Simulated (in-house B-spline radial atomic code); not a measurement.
Md III (Md2+) is squeezed into an impenetrable sphere of radius R (the orbitals vanish at R). Computed with an all-electron radial atomic-structure program (B-spline basis): Dirac-Kohn-Sham LDA VWN5, spherical fractional occupations, Fermi nucleus of rms radius 5.89206 fm.

Energies in eV above the free ion in [Rn] 5f13:

```tsv
R (bohr)	highest level (eV)	[Rn] 5f13	[Xe] 4f14 5d10 5f13 6s2 6p5 6f1	[Xe] 4f14 5d10 5f13 6s2 6p5 6d1
7.43	-19.4	0.0005739	42.31	29.6
5.52	-19.4	0.04108	46.11	29.89
4.96	-19.2	0.1511	48.68	30.29
4.03	-18.3	1.397	57.41	32.87
3.67	-17.3	3.376	64.33	35.96
2.95	-11.8	20.7	98.75	58
2.7	-7.45	39.75	127.7	80.21
2.17	12.1	169.5	291.8	222.8
1.81	48.8	492.5	656.5	564.7
1.28	330	3005	3273	3139
```

Task: Does [Xe] 4f14 5d10 5f13 6s2 6p5 6f1 fall below [Rn] 5f13 under compression?

Result: No, it stays above over the whole range.

Task: Does [Xe] 4f14 5d10 5f13 6s2 6p5 6d1 fall below [Rn] 5f13 under compression?

Result: No, it stays above over the whole range.

The highest level is first positive in the row R = 2.17 bohr, pushed up by confinement above the zero of the free ion's potential. Each configuration is held fixed and needn't be the lowest in the sphere.

Time and hardware: 31 timed runs behind this took 0.83 to 1.7 s of wall time each (median 1 s), on one thread (processor not recorded).
